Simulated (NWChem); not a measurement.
System meant: GaH$_{4}$OF; SMILES of its parts O.[F][GaH2]

Input file for NWChem:

```
start job
memory heap 200 mb stack 900 mb global 1100 mb
geometry units angstroms noautoz
  Ga     0.409812    -0.299634     0.027843
  H      0.968142    -0.697495     1.438230
  H      1.098034    -0.352081    -1.389524
  F     -1.404286    -0.368191    -0.072783
  O     -0.117892     1.799628     0.183797
  H     -1.047579     1.473104     0.126949
  H      0.055638     2.255386    -0.657617
end
basis spherical
  * library def2-svp
end
dft
  odft
  mult 2
  xc pbe0
  iterations 150
  mulliken
end
task dft energy
```

End of the output:

```
 Summary of "ao basis" -> "" (spherical)
 ------------------------------------------------------------------------------
       Tag                 Description            Shells   Functions and Types
 ---------------- ------------------------------  ------  ---------------------
 *                          def2-svp                  on all atoms

                                 NWChem DFT Module
                                 -----------------

 Summary of "ao basis" -> "ao basis" (spherical)
 ------------------------------------------------------------------------------
       Tag                 Description            Shells   Functions and Types
 ---------------- ------------------------------  ------  ---------------------
 Ga                         def2-svp                12       32   5s4p3d
 H                          def2-svp                 3        5   2s1p
 F                          def2-svp                 6       14   3s2p1d
 O                          def2-svp                 6       14   3s2p1d

 Summary of "ao basis" -> "ao basis" (spherical)
 ------------------------------------------------------------------------------
       Tag                 Description            Shells   Functions and Types
 ---------------- ------------------------------  ------  ---------------------
 Ga                         def2-svp                12       32   5s4p3d
 H                          def2-svp                 3        5   2s1p
 F                          def2-svp                 6       14   3s2p1d
 O                          def2-svp                 6       14   3s2p1d

  number of electrons :                   52
  multiplicity        :                    2
 ------------------------------------------------------------------------
  no. of electrons and multiplicity not compatible                  52
 ------------------------------------------------------------------------
 ------------------------------------------------------------------------
  current input line :
    22: task dft energy
 ------------------------------------------------------------------------
 ------------------------------------------------------------------------
 There is an error in the input file
 ------------------------------------------------------------------------
 For more information see the NWChem manual at https://nwchemgit.github.io

0: no. of electrons and multiplicity not compatible:Received an Error in Communication
```

**Question.** Can this run be used? If not, why, and what is the fix?

**Answer.** The program refused the input. Cause: the multiplicity doesn't fit the number of electrons (an even count wants an odd multiplicity, and the reverse). This input runs:
```
start job
memory heap 200 mb stack 900 mb global 1100 mb
geometry units angstroms noautoz
  Ga     0.409812    -0.299634     0.027843
  H      0.968142    -0.697495     1.438230
  H      1.098034    -0.352081    -1.389524
  F     -1.404286    -0.368191    -0.072783
  O     -0.117892     1.799628     0.183797
  H     -1.047579     1.473104     0.126949
  H      0.055638     2.255386    -0.657617
end
basis spherical
  * library def2-svp
end
dft
  xc pbe0
  iterations 150
  mulliken
end
task dft energy
```
It converges to -2101.55577 Ha (PBE0/def2-SVP).
